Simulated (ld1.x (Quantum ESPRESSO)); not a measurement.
**Transferability test, PAW potential for Ni (Z = 28)**

ld1.x (Quantum ESPRESSO) 7.5 input, shortened:

```
&input
   title='Ni', zed=28., rel=1, dft='PBE', iswitch=3,
   config='[Ar] 3d8 4s0.5 4p0'
 /
 &inputp
   pseudotype=3, lpaw=.true., tm=.true., lloc=-1, rcloc=1.10,
   nlcc=.false.,
   which_augfun='BESSEL', rmatch_augfun=1.20
 /
6
3S  1  0   2.00   0.00  1.20  1.30  0.0
4S  2  0   0.50   0.00  1.20  1.30  0.0
3P  2  1   6.00   0.00  1.40  1.55  0.0
4P  3  1   0.00   0.00  1.40  1.55  0.0
3D  3  2   8.00   0.00  1.35  1.70  0.0
3D  3  2   0.00  -1.25  1.35  1.70  0.0
 &test
   configts(1)='3s2 3p6 3d8 4s0.5 4p0'
 /
```

Energies are relative to the spin-unpolarised reference configuration 3s2 3p6 3d8 4s0.5 4p0; without spin polarisation the order of configurations can differ from experiment. Not all tests gave a result: 1 of 7 tests not solved or not reliable. Left out of the table: 3s2 3p6 3d7 4s0 4p0 (solver errors, printed error -3506 eV). The frozen-core shift is the all-electron ΔE with the core orbitals held at their reference shape minus the fully relaxed ΔE.

Its overlap operator is not positive definite in a basis up to 400 Ry (lowest eigenvalue p -1389.70), so the file is unfit for use: the generalised eigenproblem breaks down once the basis is large enough, and its test numbers describe a broken file.

```
  valence configuration  charge  ΔE all-electron (eV)  error AE − PS (meV)  frozen-core shift (meV)
    3s2 3p6 3d8 4s2 4p0       0               -16.938                  -11                     -1.8
    3s2 3p6 3d8 4s1 4p0      +1                -7.615                 -1.4                     -0.8
    3s2 3p6 3d8 4s0 4p0      +2                 9.735                 -3.9                     +0.9
3s2 3p6 3d8.5 4s1.5 4p0       0               -18.121                 +1.7                     -0.1
    3s2 3p6 3d8 4s0 4p2       0                -7.436                  +85                     -0.7
  3s2 3p6 3d8 4s1.5 4p0    +0.5               -13.220                 -5.9                     -1.4
```

Levels in the configuration 3s2 3p6 3d8 4s1.5 4p0:

```
level  all-electron (eV)  pseudo (eV)
   3s           -115.408     -115.453
   3p            -75.744      -75.798
   3d            -13.202      -13.238
   4s             -9.279       -9.267
```

A variational frozen-core shift is positive and of second order in the change. This column holds negative values, so the frozen-core run of ld1.x carries numerical noise or an error of first order here, and the column gives no more than the rough size of the effect.

The ghost test of this file was not conclusive.

Timing: the run behind this took 4.4 s of wall time on one thread (processor not recorded).
